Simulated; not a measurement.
Input (HF/def2-TZVP):

Input:
```yaml
crystal:
  periodic: [false, false, false]
  atoms:
    - {symbol: Si, position_ang: [-0.06661811, 0.14775166, -0.99323827]}
    - {symbol: N, position_ang: [-1.48490035, 0.66751569, -0.17870255]}
    - {symbol: Si, position_ang: [-2.63564083, -0.29452578, 0.68961141]}
    - {symbol: O, position_ang: [1.20748907, -0.01716644, 0.02077144]}
    - {symbol: Si, position_ang: [2.80362946, -0.13360158, 0.34760054]}
    - {symbol: H, position_ang: [-0.34105705, -1.17083243, -1.59740875]}
    - {symbol: H, position_ang: [0.28273854, 1.16326894, -2.01117975]}
    - {symbol: H, position_ang: [-1.59110156, 1.66973800, -0.09215775]}
    - {symbol: H, position_ang: [-4.01975471, -0.00344039, 0.24402382]}
    - {symbol: H, position_ang: [-2.30653548, -1.70984488, 0.41433670]}
    - {symbol: H, position_ang: [-2.57993080, -0.05470929, 2.15280621]}
    - {symbol: H, position_ang: [3.01107213, 0.12140710, 1.78963268]}
    - {symbol: H, position_ang: [3.56342773, 0.86408471, -0.44295410]}
    - {symbol: H, position_ang: [3.29634398, -1.48969020, 0.01201604]}
basis:
  gaussian:
    orbitals: def2-TZVP
hamiltonian:
  xc: {name: HF}
relax: {f_tol: 0.003, max_steps: 100}
```

Output:

```
Functional definition: HF
integrals: 0.18 GiB planned
1684 factors; their error is unknown
1.31 GiB of device memory are held for the factors and their scratch space
mean field: 0.78 GiB planned
mean field evaluation 1: about -27249.2157 eV, gradient 4.9e1 eV
mean field evaluation 2: about -27252.7058 eV, gradient 3.0e1 eV
mean field evaluation 4: about -27254.3633 eV, gradient 9.4e-1 eV
mean field evaluation 8: about -27254.8583 eV, gradient 6.2e-1 eV
mean field -27254.85848905 eV, -1001.5975754659 hartree, gradient 1.8e-5 eV, S^2 0.000000; 0 other end points of the search recorded, 0 dependent functions left out
the calculation of the forces begins
reference -27254.85848905 eV, -1001.5975754659 hartree; 33, 33 occupied and 194, 194 virtual orbitals, 1684 factors
relax step   1: F+E_penalty+E_count = -27254.85848905 eV  Δ(F+E_penalty+E_count) = +0.000e0 eV  max|allowed force component| = 6.242e-1 eV/Å  Δτ_max = 0.0000 Å  (32 SCF iters, accepted)
these checks for a lower state are left out or cut short: starts, cluster_reference, orbital_swaps, neighbouring_geometries, increment
integrals: 0.18 GiB planned
1684 factors; their error is unknown
1.31 GiB of device memory are held for the factors and their scratch space
mean field: 0.79 GiB planned
mean field evaluation 16: about -27254.3859 eV, gradient 3.5e-3 eV
mean field -27254.87902335 eV, -1001.5983300876 hartree, gradient 2.6e-5 eV, S^2 0.000000; 0 other end points of the search recorded, 0 dependent functions left out
the calculation of the forces begins
reference -27254.87902335 eV, -1001.5983300876 hartree; 33, 33 occupied and 194, 194 virtual orbitals, 1684 factors
relax step   2: F+E_penalty+E_count = -27254.87902335 eV  Δ(F+E_penalty+E_count) = -2.053e-2 eV  max|allowed force component| = 3.645e-1 eV/Å  Δτ_max = 0.0224 Å  (30 SCF iters, accepted)
these checks for a lower state are left out or cut short: starts, cluster_reference, orbital_swaps, neighbouring_geometries, increment
integrals: 0.18 GiB planned
1684 factors; their error is unknown
1.31 GiB of device memory are held for the factors and their scratch space
mean field: 0.79 GiB planned
mean field -27254.88499484 eV, -1001.5985495359 hartree, gradient 2.6e-5 eV, S^2 0.000000; 0 other end points of the search recorded, 0 dependent functions left out
the calculation of the forces begins
reference -27254.88499484 eV, -1001.5985495359 hartree; 33, 33 occupied and 194, 194 virtual orbitals, 1684 factors
relax step   3: F+E_penalty+E_count = -27254.88499484 eV  Δ(F+E_penalty+E_count) = -5.971e-3 eV  max|allowed force component| = 8.783e-2 eV/Å  Δτ_max = 0.0178 Å  (30 SCF iters, accepted)
these checks for a lower state are left out or cut short: starts, cluster_reference, orbital_swaps, neighbouring_geometries, increment
integrals: 0.18 GiB planned
1684 factors; their error is unknown
1.31 GiB of device memory are held for the factors and their scratch space
mean field: 0.79 GiB planned
mean field evaluation 32: about -27254.8885 eV, gradient 9.8e-6 eV
mean field -27254.88846071 eV, -1001.5986769043 hartree, gradient 9.8e-6 eV, S^2 0.000000; 0 other end points of the search recorded, 0 dependent functions left out
the calculation of the forces begins
reference -27254.88846071 eV, -1001.5986769043 hartree; 33, 33 occupied and 194, 194 virtual orbitals, 1684 factors
relax step   4: F+E_penalty+E_count = -27254.88846071 eV  Δ(F+E_penalty+E_count) = -3.466e-3 eV  max|allowed force component| = 5.784e-2 eV/Å  Δτ_max = 0.0732 Å  (29 SCF iters, accepted)
these checks for a lower state are left out or cut short: starts, cluster_reference, orbital_swaps, neighbouring_geometries, increment
integrals: 0.18 GiB planned
1684 factors; their error is unknown
1.31 GiB of device memory are held for the factors and their scratch space
mean field: 0.78 GiB planned
mean field -27254.88966794 eV, -1001.5987212690 hartree, gradient 2.7e-5 eV, S^2 0.000000; 0 other end points of the search recorded, 0 dependent functions left out
the calculation of the forces begins
reference -27254.88966794 eV, -1001.5987212690 hartree; 33, 33 occupied and 194, 194 virtual orbitals, 1684 factors
relax step   5: F+E_penalty+E_count = -27254.88966794 eV  Δ(F+E_penalty+E_count) = -1.207e-3 eV  max|allowed force component| = 9.846e-2 eV/Å  Δτ_max = 0.0525 Å  (28 SCF iters, accepted)
these checks for a lower state are left out or cut short: starts, cluster_reference, orbital_swaps, neighbouring_geometries, increment
integrals: 0.18 GiB planned
1684 factors; their error is unknown
[...]
1684 factors; their error is unknown
1.31 GiB of device memory are held for the factors and their scratch space
mean field: 0.79 GiB planned
mean field -27254.89150254 eV, -1001.5987886895 hartree, gradient 2.5e-5 eV, S^2 0.000000; 0 other end points of the search recorded, 0 dependent functions left out
the calculation of the forces begins
reference -27254.89150254 eV, -1001.5987886895 hartree; 33, 33 occupied and 194, 194 virtual orbitals, 1684 factors
relax step  17: F+E_penalty+E_count = -27254.89150254 eV  Δ(F+E_penalty+E_count) = -3.317e-6 eV  max|allowed force component| = 1.070e-2 eV/Å  Δτ_max = 0.0034 Å  (30 SCF iters, accepted)
these checks for a lower state are left out or cut short: starts, cluster_reference, orbital_swaps, neighbouring_geometries, increment
integrals: 0.18 GiB planned
1684 factors; their error is unknown
1.31 GiB of device memory are held for the factors and their scratch space
mean field: 0.79 GiB planned
mean field -27254.89150437 eV, -1001.5987887568 hartree, gradient 2.5e-5 eV, S^2 0.000000; 0 other end points of the search recorded, 0 dependent functions left out
the calculation of the forces begins
reference -27254.89150437 eV, -1001.5987887568 hartree; 33, 33 occupied and 194, 194 virtual orbitals, 1684 factors
relax step  18: F+E_penalty+E_count = -27254.89150437 eV  Δ(F+E_penalty+E_count) = -1.831e-6 eV  max|allowed force component| = 8.410e-3 eV/Å  Δτ_max = 0.0032 Å  (30 SCF iters, accepted)
these checks for a lower state are left out or cut short: starts, cluster_reference, orbital_swaps, neighbouring_geometries, increment
integrals: 0.18 GiB planned
1684 factors; their error is unknown
1.31 GiB of device memory are held for the factors and their scratch space
mean field: 0.79 GiB planned
mean field -27254.89150736 eV, -1001.5987888664 hartree, gradient 2.5e-5 eV, S^2 0.000000; 0 other end points of the search recorded, 0 dependent functions left out
the calculation of the forces begins
reference -27254.89150736 eV, -1001.5987888664 hartree; 33, 33 occupied and 194, 194 virtual orbitals, 1684 factors
relax step  19: F+E_penalty+E_count = -27254.89150736 eV  Δ(F+E_penalty+E_count) = -2.984e-6 eV  max|allowed force component| = 4.018e-3 eV/Å  Δτ_max = 0.0025 Å  (30 SCF iters, accepted)
these checks for a lower state are left out or cut short: starts, cluster_reference, orbital_swaps, neighbouring_geometries, increment
integrals: 0.18 GiB planned
1684 factors; their error is unknown
1.31 GiB of device memory are held for the factors and their scratch space
mean field: 0.79 GiB planned
mean field evaluation 128: about -27254.8915 eV, gradient 2.5e-5 eV
mean field -27254.89150916 eV, -1001.5987889327 hartree, gradient 2.5e-5 eV, S^2 0.000000; 0 other end points of the search recorded, 0 dependent functions left out
the calculation of the forces begins
reference -27254.89150916 eV, -1001.5987889327 hartree; 33, 33 occupied and 194, 194 virtual orbitals, 1684 factors
relax step  20: F+E_penalty+E_count = -27254.89150916 eV  Δ(F+E_penalty+E_count) = -1.804e-6 eV  max|allowed force component| = 3.675e-3 eV/Å  Δτ_max = 0.0019 Å  (30 SCF iters, accepted)
these checks for a lower state are left out or cut short: starts, cluster_reference, orbital_swaps, neighbouring_geometries, increment
integrals: 0.18 GiB planned
1684 factors; their error is unknown
1.31 GiB of device memory are held for the factors and their scratch space
mean field: 0.79 GiB planned
mean field -27254.89151081 eV, -1001.5987889934 hartree, gradient 2.5e-5 eV, S^2 0.000000; 0 other end points of the search recorded, 0 dependent functions left out
the calculation of the forces begins
reference -27254.89151081 eV, -1001.5987889934 hartree; 33, 33 occupied and 194, 194 virtual orbitals, 1684 factors
relax step  21: F+E_penalty+E_count = -27254.89151081 eV  Δ(F+E_penalty+E_count) = -1.652e-6 eV  max|allowed force component| = 7.107e-3 eV/Å  Δτ_max = 0.0021 Å  (30 SCF iters, accepted)
these checks for a lower state are left out or cut short: starts, cluster_reference, orbital_swaps, neighbouring_geometries, increment
integrals: 0.18 GiB planned
1684 factors; their error is unknown
1.31 GiB of device memory are held for the factors and their scratch space
mean field: 0.79 GiB planned
mean field -27254.89151326 eV, -1001.5987890833 hartree, gradient 2.5e-5 eV, S^2 0.000000; 0 other end points of the search recorded, 0 dependent functions left out
the calculation of the forces begins
reference -27254.89151326 eV, -1001.5987890833 hartree; 33, 33 occupied and 194, 194 virtual orbitals, 1684 factors
relax step  22: F+E_penalty+E_count = -27254.89151326 eV  Δ(F+E_penalty+E_count) = -2.444e-6 eV  max|allowed force component| = 8.865e-3 eV/Å  Δτ_max = 0.0024 Å  (30 SCF iters, accepted)
these checks for a lower state are left out or cut short: starts, cluster_reference, orbital_swaps, neighbouring_geometries, increment
integrals: 0.18 GiB planned
1684 factors; their error is unknown
1.31 GiB of device memory are held for the factors and their scratch space
mean field: 0.79 GiB planned
mean field -27254.89151726 eV, -1001.5987892303 hartree, gradient 2.5e-5 eV, S^2 0.000000; 0 other end points of the search recorded, 0 dependent functions left out
the calculation of the forces begins
reference -27254.89151726 eV, -1001.5987892303 hartree; 33, 33 occupied and 194, 194 virtual orbitals, 1684 factors
relax step  23: F+E_penalty+E_count = -27254.89151726 eV  Δ(F+E_penalty+E_count) = -4.001e-6 eV  max|allowed force component| = 1.802e-2 eV/Å  Δτ_max = 0.0159 Å  (29 SCF iters, accepted)
these checks for a lower state are left out or cut short: starts, cluster_reference, orbital_swaps, neighbouring_geometries, increment
integrals: 0.18 GiB planned
1684 factors; their error is unknown
1.31 GiB of device memory are held for the factors and their scratch space
mean field: 0.78 GiB planned
mean field -27254.88514566 eV, -1001.5985550783 hartree, gradient 2.5e-5 eV, S^2 0.000000; 0 other end points of the search recorded, 0 dependent functions left out
the calculation of the forces begins
reference -27254.88514566 eV, -1001.5985550783 hartree; 33, 33 occupied and 194, 194 virtual orbitals, 1684 factors
relax step  24: F+E_penalty+E_count = -27254.88514566 eV  Δ(F+E_penalty+E_count) = +6.372e-3 eV  max|allowed force component| = 3.985e-1 eV/Å  Δτ_max = 0.1950 Å  (35 SCF iters, rejected (line search))
these checks for a lower state are left out or cut short: starts, cluster_reference, orbital_swaps, neighbouring_geometries, increment
integrals: 0.18 GiB planned
1684 factors; their error is unknown
1.31 GiB of device memory are held for the factors and their scratch space
mean field: 0.79 GiB planned
mean field -27254.89139437 eV, -1001.5987847141 hartree, gradient 2.5e-5 eV, S^2 0.000000; 0 other end points of the search recorded, 0 dependent functions left out
the calculation of the forces begins
reference -27254.89139437 eV, -1001.5987847141 hartree; 33, 33 occupied and 194, 194 virtual orbitals, 1684 factors
relax step  25: F+E_penalty+E_count = -27254.89139437 eV  Δ(F+E_penalty+E_count) = +1.229e-4 eV  max|allowed force component| = 3.958e-2 eV/Å  Δτ_max = 0.0050 Å  (30 SCF iters, rejected (line search))
these checks for a lower state are left out or cut short: starts, cluster_reference, orbital_swaps, neighbouring_geometries, increment
integrals: 0.18 GiB planned
1684 factors; their error is unknown
1.31 GiB of device memory are held for the factors and their scratch space
mean field: 0.79 GiB planned
mean field evaluation 160: about -27254.3972 eV, gradient 6.4e-1 eV
mean field -27254.89153432 eV, -1001.5987898572 hartree, gradient 2.5e-5 eV, S^2 0.000000; 0 other end points of the search recorded, 0 dependent functions left out
the calculation of the forces begins
reference -27254.89153432 eV, -1001.5987898572 hartree; 33, 33 occupied and 194, 194 virtual orbitals, 1684 factors
relax step  26: F+E_penalty+E_count = -27254.89153432 eV  Δ(F+E_penalty+E_count) = -1.706e-5 eV  max|allowed force component| = 2.455e-3 eV/Å  Δτ_max = 0.0025 Å  (30 SCF iters, accepted)
integrals: 0.18 GiB planned
1684 factors; their error is unknown
1.31 GiB of device memory are held for the factors and their scratch space
mean field: 0.79 GiB planned
mean field -27254.89153432 eV, -1001.5987898572 hartree, gradient 2.5e-5 eV, S^2 0.000000; 1 other end points of the search recorded, 0 dependent functions left out
the calculation of the forces begins
reference -27254.89153432 eV, -1001.5987898572 hartree; 33, 33 occupied and 194, 194 virtual orbitals, 1684 factors
Total energy: -27254.89153432 eV, -1001.5987898572 hartree
Atom 0 at    -0.085148     0.165475    -1.089213 Å, force    -0.000574     0.000035     0.000766 eV/Å
Atom 1 at    -1.424890     0.642836    -0.141675 Å, force     0.001134     0.002131     0.000056 eV/Å
Atom 2 at    -2.572256    -0.300171     0.728409 Å, force    -0.000364    -0.000064    -0.000280 eV/Å
Atom 3 at     1.269506     0.004525    -0.229162 Å, force    -0.001556     0.001150    -0.000027 eV/Å
Atom 4 at     2.761330    -0.138615     0.356883 Å, force     0.000474     0.000457     0.000136 eV/Å
Atom 5 at    -0.388709    -1.134065    -1.707417 Å, force     0.000148    -0.000094    -0.000010 eV/Å
Atom 6 at     0.149418     1.200371    -2.111510 Å, force    -0.000246    -0.000110    -0.000276 eV/Å
Atom 7 at    -1.520189     1.630966    -0.029193 Å, force     0.000384    -0.002455    -0.000211 eV/Å
Atom 8 at    -3.951098    -0.037582     0.267241 Å, force     0.000415    -0.000229     0.000151 eV/Å
Atom 9 at    -2.245599    -1.720944     0.511043 Å, force    -0.000112     0.000110    -0.000005 eV/Å
Atom 10 at    -2.531420    -0.005709     2.176024 Å, force    -0.000063     0.000063    -0.000171 eV/Å
Atom 11 at     2.747878     0.114627     1.808937 Å, force     0.000112    -0.000109    -0.000565 eV/Å
Atom 12 at     3.656686     0.837245    -0.293698 Å, force     0.000039    -0.000391     0.000482 eV/Å
Atom 13 at     3.273651    -1.499003     0.108489 Å, force     0.000208    -0.000495    -0.000045 eV/Å
Dipole moment:    -0.035103     0.194872     0.012326 e Å
```
